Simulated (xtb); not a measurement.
The xtb input:
```
$ xtb mol.xyz --gfn 2 --chrg 1 --opt vtight --json

# file mol.xyz
6

O      1.19567305     0.27562622     0.22964875
C     -0.03350675     0.35277648     0.00148656
O     -0.72267212    -0.72337058    -0.08159162
H      1.60664190    -0.66148173     0.28054885
H     -0.35359360     1.34705450    -0.07504683
H     -1.63112413    -0.65585409    -0.29083861
```

Question: What total energy at the end of the optimisation does GFN2-xTB run with xtb give?

Answer: -11.3123 Eh

Question: Predict the HOMO-LUMO gap from GFN2-xTB.

Answer: 5.84 eV
